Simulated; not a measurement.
Species: In33+. Configuration: [Ne] 3s2 3p4.

All-electron calculation, scalar-relativistic Kohn-Sham, XLYP, spin-polarised, spherical densities, point nucleus; open shells are filled with parallel spins first (spin-orbit coupling, left out, can overturn this in heavy ions). Program: a radial shooting solver on a logarithmic mesh with Libxc functionals.

Energy parts (eV):
| part | energy |
|---|---|
| total | -137049.832 |
| kinetic | 143755.100 |
| electron-nucleus | -299282.211 |
| Hartree | 21250.008 |
| exchange-correlation | -2772.729 |

Orbitals (lengths in bohr, moments of r in powers of bohr; r(max) is where P^2 peaks):
\begin{tabular}{lrrrr}
orbital & occ. & eigenvalue (eV) & r(max) & <r> \\ \hline
1s up & 1 & -29556.14 & 0.01922 & 0.02971 \\
1s down & 1 & -29552.03 & 0.01921 & 0.02971 \\
2s up & 1 & -5891.633 & 0.1080 & 0.1270 \\
2s down & 1 & -5888.688 & 0.1080 & 0.1270 \\
2p up & 3 & -5481.764 & 0.08637 & 0.1107 \\
2p down & 3 & -5477.494 & 0.08642 & 0.1106 \\
3s up & 1 & -2231.332 & 0.2948 & 0.3128 \\
3s down & 1 & -2218.415 & 0.2949 & 0.3132 \\
3p up & 3 & -2101.001 & 0.2841 & 0.3039 \\
3p down & 1 & -2088.049 & 0.2842 & 0.3043 \\
3d up & 0 & -1936.506 & 0.2278 & 0.2696 \\
3d down & 0 & -1925.703 & 0.2268 & 0.2693 \\
4s up & 0 & -1158.670 & 0.5988 & 0.5986 \\
4s down & 0 & -1154.152 & 0.6004 & 0.6007 \\
4p up & 0 & -1105.695 & 0.5994 & 0.5987 \\
4p down & 0 & -1101.290 & 0.6012 & 0.6009 \\
4f up & 0 & -990.3427 & 0.4470 & 0.5097 \\
4f down & 0 & -982.6857 & 0.4507 & 0.5138 \\
\end{tabular}

The highest occupied level is 3p down at -2088.0 eV. Summed over all electrons, <r^2> = 0.7788 bohr^2, which gives a Langevin (diamagnetic) susceptibility term of -0.617 x 10^-6 cm^3/mol. Spin moment in Bohr magnetons: 2. For comparison, the ionisation energy in NIST's Atomic Spectra Database is 2111 eV (semi-empirical). In exact Kohn-Sham theory the highest level is minus the ionisation energy, but local and semilocal functionals leave it too shallow, through self-interaction and a potential that decays too fast; potentials with the right tail come closer.

The run behind this took 0.15 s on one thread of AMD EPYC 7R43. The host was shared, so the time is rough.
